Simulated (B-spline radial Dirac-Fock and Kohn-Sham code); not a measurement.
# Magnetic form factor of the 4f shell of Pa⁴⁴⁺

System: Pa⁴⁴⁺ in the configuration [Kr] 4d10 4f1.

The run's input, task.json:

```json
{"items": [{
  "Z": 91,
  "q": 44,
  "cfg": [[1, 0, 2], [2, 0, 2], [2, 1, 6], [3, 0, 2], [3, 1, 6], [3, 2, 10], [4, 0, 2], [4, 1, 6], [4, 2, 10], [4, 3, 1]],
  "A": 231,
  "rrms": 5.6995,
  "do": ["scatter"],
  "s": [0.0, 0.07, 0.08, 0.1, 0.13, 0.16, 0.2, 0.25, 0.31, 0.39, 0.49, 0.61, 0.76, 0.95, 1.19, 1.48, 1.85, 2.31, 2.89, 3.61, 4.51, 5.64, 7.04],
  "pz": [0, 0.1, 0.2, 0.3, 0.4, 0.5, 0.6, 0.8, 1.0, 1.2, 1.4, 1.6, 1.8, 2.0, 2.5, 3.0, 4.0, 5.0, 7.0, 10.0, 15.0, 20.0, 30.0, 40.0, 60.0, 100.0],
  "hv_scatter": [1000, 2000, 5000, 17479.3, 30000, 50000, 100000, 200000]
}]}
```

Run with: `python xray_run.py task.json out`

Calculated with a radial B-spline solver, using Dirac-Fock densities. ⟨j_K⟩ is the integral of the 4f radial density with the spherical Bessel function j_K(4πsr), s = sin θ/λ.

Hund's rules give S = 1/2, L = 3, J = 5/2 for 4f1, so g = 0.857, and the dipole approximation is F = ⟨j0⟩ + C₂⟨j2⟩ with C₂ = (2 − g)/g = 1.333.

```
s (Å⁻¹)    ⟨j0⟩    ⟨j2⟩    ⟨j4⟩    ⟨j6⟩  F (dipole)
      0  1.0000  0.0000  0.0000  0.0000      1.0000
   0.07  0.9962  0.0015  0.0000  0.0000      0.9982
   0.08  0.9951  0.0020  0.0000  0.0000      0.9977
    0.1  0.9924  0.0031  0.0000  0.0000      0.9964
   0.13  0.9871  0.0051  0.0000  0.0000      0.9940
   0.16  0.9805  0.0078  0.0000  0.0000      0.9909
    0.2  0.9698  0.0120  0.0001  0.0000      0.9858
   0.25  0.9531  0.0186  0.0001  0.0000      0.9779
   0.31  0.9288  0.0281  0.0003  0.0000      0.9662
   0.39  0.8895  0.0431  0.0008  0.0000      0.9471
   0.49  0.8310  0.0651  0.0018  0.0000      0.9178
   0.61  0.7498  0.0944  0.0041  0.0001      0.8756
   0.76  0.6377  0.1321  0.0090  0.0004      0.8139
   0.95  0.4910  0.1759  0.0189  0.0013      0.7255
   1.19  0.3183  0.2156  0.0372  0.0039      0.6058
   1.48  0.1526  0.2329  0.0643  0.0103      0.4632
```

Radial moments of the shell: ⟨r²⟩ = 0.1041, ⟨r⁴⟩ = 0.01705, ⟨r⁶⟩ = 0.004054 in powers of bohr.
